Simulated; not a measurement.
An input meant for InMe2(OH) (C2H7InO) (charge 0, singlet; with a point charge).

```yaml
crystal:
  periodic: [false, false, false]
  atoms:
    - {symbol: In, position_ang: [-0.028154, -0.029555, -0.042013]}
    - {symbol: C, position_ang: [2.110537, -0.373952, -0.062028]}
    - {symbol: H, position_ang: [2.574200, 0.033648, -0.872887]}
    - {symbol: H, position_ang: [2.347008, -1.454005, -0.263953]}
    - {symbol: H, position_ang: [2.336629, -0.533110, 0.833216]}
    - {symbol: C, position_ang: [-1.458397, 1.269152, -0.189013]}
    - {symbol: H, position_ang: [-0.995638, 2.123575, 0.772492]}
    - {symbol: H, position_ang: [-2.480034, 1.162342, 0.053775]}
    - {symbol: H, position_ang: [-1.410640, 1.926179, -0.974791]}
    - {symbol: O, position_ang: [-0.941378, -1.864103, 0.366833]}
    - {symbol: H, position_ang: [-1.867946, -2.324473, 0.300454]}
basis:
  gaussian: {orbitals: def2-mTZVP, point_charges: [{charge: 0.50, position_ang: [6.623, 0.706, 0.371]}]}
hamiltonian: {xc: {name: HSE06}, dispersion: d4}
relax: {f_tol: 0.0001, max_steps: 3}
```

```sh
$ dft run in.yaml --threads 4 --pin off --events-out ev --progress --plain --max-ram 3916MiB
```

It prints (some lines left out):

```
Functional definition: HSE06
  name "HSE06"
  cite "Heyd, Scuseria & Ernzerhof, J. Chem. Phys. 118, 8207 (2003) doi:10.1063/1.1564060"
  cite "Krukau, Vydrov, Izmaylov & Scuseria, J. Chem. Phys. 125, 224106 (2006) doi:10.1063/1.2404663"
  cite "Heyd & Scuseria, J. Chem. Phys. 120, 7274 (2004) doi:10.1063/1.1668634"
  cite "Ernzerhof & Perdew, J. Chem. Phys. 109, 3313 (1998) doi:10.1063/1.476928"
  cite "Perdew, Burke & Ernzerhof, Phys. Rev. Lett. 77, 3865 (1996) doi:10.1103/PhysRevLett.77.3865"
  parent pbe
  parameter a = 0.25
  parameter omega = 0.11/bohr
  # The whole range is PBE's own exchange, as in plane waves. The composition of these papers is wPBEh.
  exchange = pbe_x - a*pbe_x_sr(omega) + a*exact_x_sr(omega)
  correlation = pbe_c
1325 factors; integrals over basis functions are off by at most 5.3e-4 eV
147 factors; integrals over basis functions are off by at most 1.9e-7 eV
mean field evaluation 1: about -9382.2586 eV, gradient 9.9e1 eV
mean field evaluation 2: about -9301.5660 eV, gradient 1.9e2 eV
mean field evaluation 4: about -9401.9792 eV, gradient 9.9e0 eV
mean field evaluation 8: about -9402.3609 eV, gradient 3.8e-1 eV
mean field evaluation 16: about -9402.3613 eV, gradient 7.8e-5 eV
mean field -9402.36125997 eV, -345.5304031546 hartree, gradient 7.8e-5 eV, S^2 0.000000; 0 other end points of the search recorded, 0 dependent functions left out
the calculation of the forces begins
reference -9402.36132921 eV, -345.5304056989 hartree; 24, 24 occupied and 95, 95 virtual orbitals, 1325 factors
relax step   1: F+E_penalty+E_count = -9402.50364791 eV  Δ(F+E_penalty+E_count) = +0.000e0 eV  max|allowed force component| = 8.054e0 eV/Å  Δτ_max = 0.0000 Å  (27 SCF iters, accepted)
these checks for a lower state are left out or cut short: starts, cluster_reference, orbital_swaps, neighbouring_geometries, increment
1325 factors; integrals over basis functions are off by at most 5.9e-4 eV
147 factors; integrals over basis functions are off by at most 1.9e-7 eV
mean field -9405.03782090 eV, -345.6287649544 hartree, gradient 2.0e-5 eV, S^2 0.000000; 0 other end points of the search recorded, 0 dependent functions left out
the calculation of the forces begins
reference -9405.03788752 eV, -345.6287674026 hartree; 24, 24 occupied and 95, 95 virtual orbitals, 1325 factors
relax step   2: F+E_penalty+E_count = -9405.17542312 eV  Δ(F+E_penalty+E_count) = -2.672e0 eV  max|allowed force component| = 2.511e0 eV/Å  Δτ_max = 0.1946 Å  (35 SCF iters, accepted)
these checks for a lower state are left out or cut short: starts, cluster_reference, orbital_swaps, neighbouring_geometries, increment
1325 factors; integrals over basis functions are off by at most 6.3e-4 eV
147 factors; integrals over basis functions are off by at most 1.9e-7 eV
mean field evaluation 32: about -9405.4356 eV, gradient 1.9e-5 eV
mean field -9405.43560631 eV, -345.6433832987 hartree, gradient 1.9e-5 eV, S^2 0.000000; 0 other end points of the search recorded, 0 dependent functions left out
the calculation of the forces begins
reference -9405.43567178 eV, -345.6433857046 hartree; 24, 24 occupied and 95, 95 virtual orbitals, 1325 factors
relax step   3: F+E_penalty+E_count = -9405.57174059 eV  Δ(F+E_penalty+E_count) = -3.963e-1 eV  max|allowed force component| = 3.027e0 eV/Å  Δτ_max = 0.1999 Å  (29 SCF iters, accepted)
Error: geometry relaxation did not converge after 3 steps: max|allowed force component| = 3.03e0 eV/Å (threshold 1.0e-4). Raise `relax.max_steps` over both its present limit and 3, loosen `relax.f_tol`, or start from a geometry closer to equilibrium. Where this run's directory can be resumed (`checkpoint.write`), a resume goes on for up to `relax.max_steps` more
```

In this input the relaxation is allowed too few steps for its threshold. The SCF steps converged, but the relaxation ran out of steps.

The run behind this (11 atoms in its input) lasted 6 s of wall time on 4 threads of Arm Neoverse V2. The host was shared, so the time is rough. The program was a development build.
